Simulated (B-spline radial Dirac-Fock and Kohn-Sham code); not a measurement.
Electron momentum distribution of U²⁺: Compton profiles

System: U²⁺ in the configuration [Rn] 5f4.

Input file task.json (cfg lists n, l and occupation; rrms is the nuclear radius in fm):

```json
{"items": [{
  "Z": 92,
  "q": 2,
  "cfg": [[1, 0, 2], [2, 0, 2], [2, 1, 6], [3, 0, 2], [3, 1, 6], [3, 2, 10], [4, 0, 2], [4, 1, 6], [4, 2, 10], [4, 3, 14], [5, 0, 2], [5, 1, 6], [5, 2, 10], [5, 3, 4], [6, 0, 2], [6, 1, 6]],
  "A": 238,
  "rrms": 5.8571,
  "do": ["scatter"],
  "s": [0.0, 0.05, 0.1, 0.15, 0.2, 0.25, 0.3, 0.35, 0.4, 0.45, 0.5, 0.6, 0.7, 0.8, 0.9, 1.0, 1.1, 1.2, 1.4, 1.6, 1.8, 2.0, 2.5, 3.0, 3.5, 4.0, 5.0, 6.0],
  "pz": [0, 0.1, 0.2, 0.3, 0.4, 0.5, 0.6, 0.8, 1.0, 1.2, 1.4, 1.6, 1.8, 2.0, 2.5, 3.0, 4.0, 5.0, 7.0, 10.0, 15.0, 20.0, 30.0, 40.0, 60.0, 100.0],
  "hv_scatter": [1000, 2000, 8047.8, 10000, 30000, 50000, 100000, 1000000]
}]}
```

Command: `python xray_run.py task.json out`

Model: the impulse approximation on configuration-average Dirac-Fock orbitals. Program: an atomic code on a B-spline grid. pz is in atomic units of momentum; subshell profiles are per electron, for a selection of subshells; open shells are spread over both j values by their weights.

```
 pz   J total   J 3p1/2   J 3p3/2   J 5p3/2   J 6p3/2
  0     10.22    0.0340    0.0379     0.173     0.449
0.1     10.20    0.0340    0.0379     0.173     0.449
0.2     10.13    0.0340    0.0379     0.173     0.448
0.3     10.01    0.0340    0.0379     0.173     0.443
0.4     9.834    0.0340    0.0379     0.173     0.431
0.5     9.592    0.0340    0.0379     0.173     0.411
0.6     9.291    0.0340    0.0379     0.172     0.381
0.8     8.565    0.0340    0.0379     0.170     0.300
  1     7.794    0.0340    0.0379     0.167     0.209
1.2     7.100    0.0340    0.0379     0.161     0.130
1.4     6.536    0.0340    0.0379     0.153    0.0753
1.6     6.093    0.0340    0.0379     0.142    0.0431
1.8     5.733    0.0340    0.0379     0.130    0.0275
  2     5.417    0.0340    0.0379     0.116    0.0217
2.5     4.679    0.0339    0.0378    0.0807    0.0201
  3     3.984    0.0338    0.0376    0.0502    0.0170
  4     2.956    0.0335    0.0371    0.0183   0.00623
  5     2.415    0.0329    0.0361    0.0126   0.00220
  7     1.793    0.0305    0.0324   0.00998   0.00170
 10     1.088    0.0241    0.0234   0.00223  0.000404
 15    0.5375    0.0117   0.00915   0.00120  0.000182
 20    0.3079   0.00418   0.00292  0.000501  7.86e-05
 30    0.1240   0.00125   0.00163  8.68e-05  1.30e-05
 40   0.05967   0.00116   0.00125  7.62e-05  1.14e-05
 60   0.01962  0.000510  0.000348  2.32e-05  3.49e-06
100  0.004637  6.89e-05  2.56e-05  1.68e-06    < 1e-6
```

J(0) = 10.22. The 6p3/2 subshell gives the largest part, 18 %.

Mean momentum ⟨p⟩ by subshell (a.u.): 1s1/2 111, 2s1/2 39.6, 2p1/2 51.3, 2p3/2 41.3, 3s1/2 19.6, 3p1/2 23.3, 3p3/2 20.3, 3d3/2 24.4, 3d5/2 23.5, 4s1/2 10.5, 4p1/2 11.8, 4p3/2 10.6, 4d3/2 11.9, 4d5/2 11.5, 4f5/2 12.5, 4f7/2 12.3, 5s1/2 5.18, 5p1/2 5.57, 5p3/2 5.00, 5d3/2 5.04, 5d5/2 4.86, 5f5/2 3.44, 5f7/2 3.34, 6s1/2 2.14, 6p1/2 2.18, 6p3/2 1.87.

Values without a named source are computed, but for edge energies of neutral atoms, which are taken from tables.
